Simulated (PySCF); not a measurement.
Isomers C5H8O2Si:

A. `C=C1CO[SiH2]C(=C)O1`
B. SMILES C#CC(=O)O[SiH](C)C
C. `O=C(O[SiH2]C#CC)C`
D. `CC#CCC(=O)O[SiH3]`
E. `Cc1occc1[SiH2]O`

Spectrum 1. ¹H NMR (500 MHz, computed): δ 5.71 (br s, 1H), 5.19 (s, 2H), 4.81 (br s, 1H), 4.74 (br s, 1H), 4.49 (br s, 1H), 4.47 (s, 2H). ¹³C{¹H} NMR (computed): δ 163.2 (C), 161.9 (C), 112.6 (CH2), 98.1 (CH2), 66.5 (CH2).

Spectrum 2. ¹H NMR (500 MHz, computed): δ 5.12 (s, 2H), 2.13 (s, 3H), 2.11 (s, 3H). ¹³C{¹H} NMR (computed): δ 176.3 (C), 114.2 (C), 82.3 (C), 24.5 (CH3), 6.0 (CH3).

Spectrum 3. ¹H NMR (500 MHz, computed): δ 4.79 (s, 3H), 3.25 (s, 2H), 2.02 (s, 3H). ¹³C{¹H} NMR (computed): δ 174.7 (C), 86.7 (C), 78.4 (C), 30.4 (CH2), 4.8 (CH3).

Spectrum 4. ¹H NMR (500 MHz, computed): δ 7.48 (m, 1H), 6.40 (m, 1H), 5.51 (s, 2H), 2.62 (s, 3H), 1.03 (br s, 1H). ¹³C{¹H} NMR (computed): δ 165.7 (C), 146.4 (CH), 120.1 (CH), 115.9 (C), 16.6 (CH3).

Spectrum 5. ¹H NMR (500 MHz, computed): δ 4.95 (sept, 1H), 2.25 (s, 1H), 0.47 (d, 6H). ¹³C{¹H} NMR (computed): δ 157.9 (C), 81.4 (CH), 80.5 (C), -1.4 (CH3).

- coordinates at the GFN2-xTB level
- σ from GIAO-PBE0/pcSseg-1
- program: PySCF
- gas phase, one computed conformer, fast rotation and ring inversion assumed for equivalent nuclei, no relativistic terms

δ = σ(ref) − σ, references computed at the same level: ¹H and ¹³C against TMS. Where no couplings were computed, multiplicities follow the n + 1 count of equivalent neighbours, and m marks all less simple cases (inequivalent or close neighbours, rings, F or P nearby). Shifts are as computed. Against solution values, carbons near 30 ppm lie about +3 ppm off and those near 130 ppm about +5 ppm. Of 1309 compounds with measured shifts, 239 miss one by over three times the rms of a fit or turn the order of signals round; such compounds aren't used in these exercises. OH and NH positions are gas-phase values without hydrogen bonding to other molecules.

Which spectrum belongs to which compound?

## Answers

1–A, 2–C, 3–D, 4–E, 5–B.

- Spectrum 1 (A): 5 ¹³C signals; δC 163.2 is an alkene carbon bearing oxygen; δC 161.9 is an alkene carbon bearing oxygen.
- Spectrum 2 (C): 5 ¹³C signals; δC 82.3 is an alkyne carbon; δC 24.5 is a methyl carbon α to a carbonyl.
- Spectrum 3 (D): 5 ¹³C signals; δC 86.7 is an alkyne carbon; δC 78.4 is an alkyne carbon.
- Spectrum 4 (E): 5 ¹³C signals; δC 16.6 is a methyl carbon on an aromatic ring; δH 7.48 is the hydrogen on an aromatic CH next to the ring oxygen.
- Spectrum 5 (B): 4 ¹³C signals; δC 81.4 is a terminal alkyne carbon; δC 80.5 is an alkyne carbon.

Time and hardware: 5 timed runs behind this (PBE0/pcSseg-1 NMR shielding; inputs of 16 atoms) took 39 to 75 s of wall time each (median 49 s), on one thread of various Arm Neoverse and Intel Xeon processors. The hosts were shared with other jobs, which can slow a run.
